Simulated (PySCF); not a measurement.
C5H11O2Si (doublet state).
SMILES with atom numbers: `[CH3:1][CH2:2]/[C:3](=[C:4]/[O:5][CH3:6])[O:7][SiH3:8]` (hydrogens: H9, H10, H11 on C1; H12, H13 on C2; H14, H15, H16 on C6; H17, H18, H19 on Si8)

Structure used (GFN2-xTB), in Å, numbered top down from 1:
```xyz
19
C5H11O2Si angstrom
C      0.2054    1.9924    1.6206
C     -0.4640    1.6501    0.2898
C     -0.5097    0.1692    0.0520
C     -1.4942   -0.5929    0.5011
O     -1.8629   -1.8427    0.3522
C     -1.6348   -2.4894   -0.8978
O      0.6119   -0.4151   -0.5079
Si     2.2157   -0.2317   -0.4064
H     -0.3542    1.5502    2.4409
H      1.2230    1.6094    1.6485
H      0.2379    3.0711    1.7572
H      0.0879    2.1138   -0.5300
H     -1.4843    2.0351    0.2877
H     -0.5664   -2.5098   -1.1231
H     -2.0249   -3.5005   -0.7975
H     -2.1590   -1.9651   -1.7011
H      2.6947   -0.5801    0.9336
H      2.6413    1.1339   -0.7255
H      2.6268   -1.1887   -1.4253
```

The hyperfine couplings belong to this conformer and change with its torsions.

Computed, not measured: UKS B3LYP, pcH-1 on C H O Si, non-relativistic, mean-field spin-orbit, GIAO in PySCF 2.14.0. One conformer (not necessarily the lowest) at the GFN2-xTB geometry, without solvent, vibrations or thermal averaging. A GFN2-xTB geometry isn't a minimum of the functional, and hyperfine couplings can be far from their values at a DFT geometry. The frame is twisted about the C3–C4 bond at this geometry (dihedral O7–C3–C4–O5 = -16°); couplings at other torsion angles weren't computed. No stability test was run, so a lower SCF solution isn't excluded.

Principal values of hyperfine tensors in MHz (contact, dipolar and spin–orbit terms together), for some of the nuclei:

```json
{"atom": "C4", "isotope": "13C", "A1": "340.76", "A2": "354.67", "A3": "528.55"}
{"atom": "O5", "isotope": "17O", "A1": "-156.42", "A2": "-83.31", "A3": "-81.65"}
{"atom": "O7", "isotope": "17O", "A1": "-58.07", "A2": "-31.87", "A3": "-30.32"}
{"atom": "C6", "isotope": "13C", "A1": "11.67", "A2": "12.37", "A3": "23.93"}
{"atom": "H14", "isotope": "1H", "A1": "8.62", "A2": "11.55", "A3": "18.35"}
{"atom": "C2", "isotope": "13C", "A1": "6.23", "A2": "7.10", "A3": "11.53"}
{"atom": "H13", "isotope": "1H", "A1": "1.82", "A2": "4.29", "A3": "14.60"}
{"atom": "H16", "isotope": "1H", "A1": "1.17", "A2": "2.29", "A3": "12.22"}
```

(1) Give the isotropic coupling of each nucleus in MHz and in mT (g = 2.0028), and the anisotropic part.

(2) What spin density at the nucleus of H14 lies behind its contact coupling (g_N = 5.58569)?

(3) C3 (13C, g_N = 1.40482) isn't in the table. Its spin density at the nucleus is 0.1004 bohr⁻³. What is its contact coupling?

(4) Name the largest traceless tensor T of the table and describe it.

(5) What first-order splitting does O7 cause when the field lies along A1, A2 or A3 of its tensor (g taken as isotropic, no quadrupole term)?

## Answers

(1) a_iso = (A1 + A2 + A3)/3, Ti = Ai − a_iso; 1 mT corresponds to 28.031 MHz.

```json
{"atom": "C4", "a_iso (MHz)": "407.99", "a_iso (mT)": "14.555", "T1": "-67.24", "T2": "-53.32", "T3": "120.56"}
{"atom": "O5", "a_iso (MHz)": "-107.12", "a_iso (mT)": "-3.822", "T1": "-49.29", "T2": "23.81", "T3": "25.48"}
{"atom": "O7", "a_iso (MHz)": "-40.09", "a_iso (mT)": "-1.430", "T1": "-17.98", "T2": "8.22", "T3": "9.76"}
{"atom": "C6", "a_iso (MHz)": "15.99", "a_iso (mT)": "0.570", "T1": "-4.32", "T2": "-3.62", "T3": "7.94"}
{"atom": "H14", "a_iso (MHz)": "12.84", "a_iso (mT)": "0.458", "T1": "-4.22", "T2": "-1.29", "T3": "5.51"}
{"atom": "C2", "a_iso (MHz)": "8.29", "a_iso (mT)": "0.296", "T1": "-2.06", "T2": "-1.18", "T3": "3.25"}
{"atom": "H13", "a_iso (MHz)": "6.90", "a_iso (mT)": "0.246", "T1": "-5.09", "T2": "-2.61", "T3": "7.70"}
{"atom": "H16", "a_iso (MHz)": "5.23", "a_iso (mT)": "0.186", "T1": "-4.06", "T2": "-2.93", "T3": "6.99"}
```

(2) a_FC = (2μ0/3) gₑ μB g_N μN ρ(0)/(2S·h) = 800.24 MHz × g_N × ρ(0)/(2S), with ρ in bohr⁻³. With a_FC = 12.84 MHz and 2S = 1, ρ(0) = 0.002873 bohr⁻³. In magnitude that is 0.9 % of the 1/π = 0.318 of a free hydrogen atom.

(3) By the same relation, a_FC = 112.9 MHz. Its full tensor has the principal values 100.13, 107.43, 131.04 MHz.

(4) C4: -67.2, -53.3, 120.6 MHz (the dipolar term alone has -67.1, -53.4, 120.5), rhombic: the two smaller values differ by 12 % of the largest.

(5) 6 lines (I = 5/2), spaced by |A_i|/(g × 13.996): 2.07, 1.14, 1.08 mT along the axes of A1, A2 and A3.

The PySCF run behind this (19 atoms in its input) took 3.5 min on one thread of Arm Neoverse N1, with a peak memory of 1 GiB. The host was shared, so the time is rough.
